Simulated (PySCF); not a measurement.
Ionisation energy of At⁷³⁺ by level of theory

At⁷³⁺ [Ne] 3s2 (1S) → At⁷⁴⁺ [Ne] 3s1 (2S), as a difference of total energies. All numbers are calculated (PySCF 2.14, the spin-free X2C one-electron Hamiltonian (Gaussian nucleus), in an uncontracted even-tempered set (17 s from 25 bohr⁻², ratio 2.5; 12 p from 32 bohr⁻², ratio 2.5; 4 d from 120 bohr⁻², ratio 2.7; 4 f from 170 bohr⁻², ratio 2.7)). Correlated levels: outer shells: 1s2 frozen; virtual orbitals above 40 to 60 times the deepest correlated orbital energy dropped. The calculations carry no spin-orbit coupling.

| method | ionisation energy (eV) |
| --- | --- |
| UHF | 9842.8 |
| LDA | 9848.3 |
| PBE | 9854.6 |
| PBE0 | 9851.9 |
| r2SCAN | 9842.2 |
| M06 | 9848.5 |
| PW91 | 9855.6 |
| MP2 (outer shells) | 9846.0 |
| SCS-MP2 (outer shells) | 9846.3 |

Task: How much does correlation contribute at MP2 (outer shells)?

Result: 9846.0 − (9842.8) = 3.2 eV, measured against UHF.

Breit and QED terms and the two-electron picture change are absent.

For comparison: 9830 ± 90 eV (theoretical estimate listed by NIST; NIST Atomic Spectra Database, ionization energies).
